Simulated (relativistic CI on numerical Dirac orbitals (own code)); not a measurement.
**Forbidden transitions in At¹³⁺**

Computed by Dirac-Coulomb-Breit CI, separate exchange-only KLI orbitals for each configuration, a model potential for QED, unscaled Slater integrals (own radial code, finite nucleus).

Configuration list (outside the closed core [Kr] 4d10): 4f14 5s2 5p6 5d4, 4f14 5s2 5p6 5d3 5f, 4f14 5s2 5p5 5d5, 4f14 5s2 5p6 5d3 6s, 4f14 5s2 5p6 5d3 6p, 4f14 5s2 5p6 5d3 5g, 4f14 5s 5p6 5d5, 4f14 5s2 5p6 5d2 6s 6p, 4f14 5s2 5p5 5d4 5f, 4f14 5s2 5p6 5d2 5f 6s, 4f14 5s2 5p6 5d3 6d, 4f14 5s2 5p6 5d3 7s, 4f14 5s2 5p5 5d4 5g, 4f14 5s2 5p5 5d4 6s, 4f14 5s 5p6 5d4 5f, 4f14 5s2 5p6 5d3 7p, 4f14 5s2 5p6 5d3 6f, 4f14 5s2 5p6 5d3 8s, 4f13 5s2 5p6 5d5, 4f14 5s2 5p6 5d2 5f2, 4f14 5s2 5p6 5d 5f3, 4f14 5s2 5p6 5d 5f2 6s, 4f14 5s2 5p6 5d 5f2 6p, 4f14 5s2 5p6 5d 5f2 5g, 4f14 5s2 5p6 5d2 6s2, 4f14 5s2 5p6 5d 5f 6s2, 4f14 5s2 5p6 5d 6s2 6p, 4f14 5s2 5p6 5d 5g 6s2, 4f14 5s2 5p6 5d2 6p2, 4f14 5s2 5p6 5d 5f 6p2, 4f14 5s2 5p6 5d 6s 6p2, 4f14 5s2 5p6 5d 6p3, 4f14 5s2 5p6 5d 5g 6p2, 4f14 5p6 5d6, 4f14 5p5 5d7. Double excitations out of closed p, d and f shells are left out; levels of such configurations are missing from the list, as are those of other unlisted configurations, and high levels can miss mixing partners. These lack a partner that the ground configuration has and come out too high: 4f14 5s2 5p5 5d4 5f, 4f14 5s2 5p6 5d3 6d, 4f14 5s2 5p6 5d3 7s, 4f14 5s2 5p5 5d4 5g, 4f14 5s2 5p5 5d4 6s.

| λ vac (nm) | Lower | Upper | Type | A (s⁻¹) | E lower (cm⁻¹) | E upper (cm⁻¹) |
| --- | --- | --- | --- | --- | --- | --- |
| 128.53 | 4f14 5s2 5p6 5d4 5D_2 [3] | 4f14 5s2 5p6 5d4 3F_3 [18] | M1 | 3.12e+02 | 41507.7 | 119311.7 |
| 136.57 | 4f14 5s2 5p6 5d4 5D_2 [3] | 4f14 5s2 5p6 5d4 3F_2 [17] | M1 | 3.08e+02 | 41507.7 | 114727.6 |
| 142.46 | 4f14 5s2 5p6 5d4 5D_4 [7] | 4f14 5s2 5p6 5d4 1F_3 [26] | M1 | 2.99e+02 | 72595.9 | 142789.4 |
| 150.70 | 4f14 5s2 5p6 5d4 5D_3 [5] | 4f14 5s2 5p6 5d4 3F_2 [17] | M1 | 1.74e+03 | 48368.5 | 114727.6 |
| 151.75 | 4f14 5s2 5p6 5d4 3G_3 [9] | 4f14 5s2 5p6 5d4 3F_2 [25] | M1 | 8.25e+02 | 76584.8 | 142481.9 |
| 160.44 | 4f14 5s2 5p6 5d4 5D_3 [5] | 4f14 5s2 5p6 5d4 3F_4 [16] | M1 | 3.70e+02 | 48368.5 | 110698.6 |
| 174.60 | 4f14 5s2 5p6 5d4 5D_0 [6] | 4f14 5s2 5p6 5d4 3D_1 [20] | M1 | 1.41e+03 | 69604.2 | 126879.0 |
| 179.03 | 4f14 5s2 5p6 5d4 3P_1 [11] | 4f14 5s2 5p6 5d4 3F_2 [25] | M1 | 4.89e+02 | 86626.8 | 142481.9 |
| 183.43 | 4f14 5s2 5p6 5d4 5D_4 [7] | 4f14 5s2 5p6 5d4 3F_4 [21] | M1 | 6.97e+02 | 72595.9 | 127113.5 |
| 197.91 | 4f14 5s2 5p6 5d4 3G_3 [9] | 4f14 5s2 5p6 5d4 3F_4 [21] | M1 | 4.37e+02 | 76584.8 | 127113.5 |
| 198.60 | 4f14 5s2 5p6 5d4 3F_2 [8] | 4f14 5s2 5p6 5d4 3D_1 [20] | M1 | 1.14e+03 | 76527.0 | 126879.0 |
| 200.46 | 4f14 5s2 5p6 5d4 5D_1 [2] | 4f14 5s2 5p6 5d4 3F_2 [8] | M1 | 1.20e+03 | 26642.8 | 76527.0 |
| 201.96 | 4f14 5s2 5p6 5d4 3F_4 [4] | 4f14 5s2 5p6 5d4 3F_3 [14] | M1 | 6.20e+02 | 46142.8 | 95656.4 |
| 212.17 | 4f14 5s2 5p6 5d4 3F_3 [14] | 4f14 5s2 5p6 5d4 1F_3 [26] | M1 | 6.34e+02 | 95656.4 | 142789.4 |
| 218.92 | 4f14 5s2 5p6 5d4 3H_5 [10] | 4f14 5s2 5p6 5d4 1I_6 [22] | M1 | 6.53e+02 | 83008.2 | 128687.3 |
| 221.64 | 4f14 5s2 5p6 5d4 5D_2 [3] | 4f14 5s2 5p6 5d4 3P_1 [11] | M1 | 1.32e+03 | 41507.7 | 86626.8 |
| 231.33 | 4f14 5s2 5p6 5d4 3H_5 [10] | 4f14 5s2 5p6 5d4 3G_5 [19] | M1 | 3.75e+02 | 83008.2 | 126236.1 |
| 232.77 | 4f14 5s2 5p6 5d4 5D_1 [2] | 4f14 5s2 5p6 5d4 5D_0 [6] | M1 | 2.98e+03 | 26642.8 | 69604.2 |
| 233.73 | 4f14 5s2 5p6 5d4 3F_2 [8] | 4f14 5s2 5p6 5d4 3F_3 [18] | M1 | 1.23e+03 | 76527.0 | 119311.7 |
| 234.04 | 4f14 5s2 5p6 5d4 3G_3 [9] | 4f14 5s2 5p6 5d4 3F_3 [18] | M1 | 1.00e+03 | 76584.8 | 119311.7 |
| 246.27 | 4f14 5s2 5p6 5d4 3H_6 [12] | 4f14 5s2 5p6 5d4 1I_6 [22] | M1 | 5.16e+02 | 88080.9 | 128687.3 |
| 262.09 | 4f14 5s2 5p6 5d4 3H_6 [12] | 4f14 5s2 5p6 5d4 3G_5 [19] | M1 | 2.45e+02 | 88080.9 | 126236.1 |
| 262.45 | 4f14 5s2 5p6 5d4 5D_4 [7] | 4f14 5s2 5p6 5d4 3F_4 [16] | M1 | 1.12e+03 | 72595.9 | 110698.6 |
| 271.26 | 4f14 5s2 5p6 5d4 3F_4 [4] | 4f14 5s2 5p6 5d4 3H_5 [10] | M1 | 4.13e+02 | 46142.8 | 83008.2 |
| 285.09 | 4f14 5s2 5p6 5d4 5D_2 [3] | 4f14 5s2 5p6 5d4 3G_3 [9] | M1 | 3.80e+02 | 41507.7 | 76584.8 |
| 285.56 | 4f14 5s2 5p6 5d4 5D_2 [3] | 4f14 5s2 5p6 5d4 3F_2 [8] | M1 | 3.71e+02 | 41507.7 | 76527.0 |
| 313.35 | 4f14 5s2 5p6 5d4 3G_4 [13] | 4f14 5s2 5p6 5d4 3G_5 [19] | M1 | 4.10e+02 | 94322.9 | 126236.1 |
| 354.40 | 4f14 5s2 5p6 5d4 5D_3 [5] | 4f14 5s2 5p6 5d4 3G_3 [9] | M1 | 4.54e+02 | 48368.5 | 76584.8 |
| 375.34 | 4f14 5s2 5p6 5d4 3P_0 [1] | 4f14 5s2 5p6 5d4 5D_1 [2] | M1 | 5.83e+02 | 0.0 | 26642.8 |
| 378.03 | 4f14 5s2 5p6 5d4 3F_4 [4] | 4f14 5s2 5p6 5d4 5D_4 [7] | M1 | 5.60e+02 | 46142.8 | 72595.9 |

Terms are leading LS components. Brackets give the number of a level in order of energy, since labels repeat. The list gives strong lines, with weight on those to low levels, among the lowest 400 of 11675 levels, so that lines to higher ones, which can be the strongest, are missing. Levels whose partners in the same complex of configurations lie outside the list can be far off, and so can their lines. Rates are taken at the computed energies, electric ones in the length gauge.

At this charge energies of transitions that change n are usually good to better than 1 %, and those within a shell (Δn = 0) to a few per cent. Terms inside the open d or f shell come out 10 to 20 % too wide with unscaled integrals. Levels and lines within the n = 5 or 6 shells can be off by up to 10 % or somewhat more, and those that change n by about 2 %, since core polarisation is missing.

LS names give the leading component of a level, which can be under half, so a name can repeat, a term be missing and a line seem to break the LS rules.

Timing: the run behind this took 34 s of wall time on one thread of Arm Neoverse N1. The host was shared with other jobs, which can slow a run.
